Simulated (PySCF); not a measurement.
Substituent chemical shifts

Parent skeleton `[SeH2:1]`; one hydrogen on atom 1 is replaced by X. Hydrogens on one atom are averaged.

Theoretical values (PySCF): PBE0/pcSseg-1 with gauge-including orbitals, PBE0-D3(BJ)/def2-SVP structure. No solvent model, no relativistic terms, fast rotation and ring inversion assumed for equivalent nuclei, one conformer.

Scale: Me2Se for $^{77}$Se; TMS for $^{1}$H (reference shieldings calculated alike).

Parent (X = H): Se1 -328.1, H(Se1) 1.15 ppm. Effects are Δδ = δ(X) − δ(H), positive for deshielding.

(1) Give Δδ (ppm) for X = iPr, CH2CF3, allyl, cPr, nPr.

(2) Which position responds most, and to which substituents?

Results:

(1) 
```csv
X,SMILES,Se1,H(Se1)
iPr,CC(C)[SeH],+492.8,+0.57
CH2CF3,FC(F)(F)C[SeH],+243.5,+1.21
allyl,C=CC[SeH],+382.6,+0.51
cPr,[SeH]C1CC1,+405.0,+1.47
nPr,CCC[SeH],+325.7,+0.54
```

(2) Se1: from +243.5 ppm with CH2CF3 to +492.8 ppm with iPr.

Run times: 6 timed runs behind this (PBE0/pcSseg-1 NMR shielding; inputs of 3 to 12 atoms) took 1.9 to 12 s of wall time each (median 10 s), on one thread of Arm Neoverse V1 (where recorded). Some hosts were shared with other jobs, which can slow a run.
